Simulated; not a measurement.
An input meant for [As7]3- (As7³⁻) (charge -3, singlet; scaled by 1.12).

```yaml
crystal:
  periodic: [false, false, false]
  atoms:
    - {symbol: As, position_ang: [-1.418941, 1.531338, 0.471989]}
    - {symbol: As, position_ang: [-0.255923, 0.231842, 2.591116]}
    - {symbol: As, position_ang: [2.319335, 0.011951, -0.853816]}
    - {symbol: As, position_ang: [2.019335, -0.038049, -1.153816]}
    - {symbol: As, position_ang: [0.787270, 2.296078, -0.970149]}
    - {symbol: As, position_ang: [-0.105974, -1.996712, -1.188473]}
    - {symbol: As, position_ang: [-2.335044, -0.581403, -1.021003]}
basis:
  gaussian: {orbitals: cc-pVDZ}
total_charge: -3
hamiltonian: {xc: {name: B3LYP}}
scf: {omitted_lower_state_checks: [starts]}
```

```sh
$ dft run in.yaml --threads 4 --pin off --events-out ev --progress --plain --max-ram 4787MiB
```

Shortened log:

```
Functional definition: B3LYP
2322 factors; integrals over basis functions are off by at most 8.5e-4 eV
mean field evaluation 1: about -422430.4035 eV, gradient 3.2e2 eV
mean field evaluation 2: about -421277.0526 eV, gradient 5.0e2 eV
mean field evaluation 4: about -421670.1741 eV, gradient 3.7e2 eV
mean field evaluation 8: about -422609.3504 eV, gradient 2.1e0 eV
mean field evaluation 16: about -422609.5286 eV, gradient 1.7e-5 eV
a density is far from that of the atoms, so the factors are made again for it
2503 factors; integrals over basis functions are off by at most 4.3e-4 eV
mean field -422609.52871929 eV, -15530.6137254069 hartree, gradient 1.4e-5 eV, S^2 0.000000; 0 other end points of the search recorded, 0 dependent functions left out
reference -422609.52901219 eV, -15530.6137361709 hartree; 117, 117 occupied and 72, 72 virtual orbitals, 2503 factors
Total energy: -422609.52901219 eV, -15530.6137361709 hartree
Checks for a lower state left out: starts
```

In this input one atom was put on top of another. The calculation finished and met its thresholds. The result belongs to that input, not to the species as meant.

B3LYP takes the VWN-RPA correlation. A multiply charged anion in the gas phase is held together partly by the finite basis. The highest occupied level of an anion often lies above zero with these methods, and sets without diffuse functions describe the outer electron poorly.

Run time: the calculation behind this (7 atoms in its input) took 40 s (wall time) on 4 threads of Intel Xeon at 2.7 GHz. The host was shared, and the program was a development build.
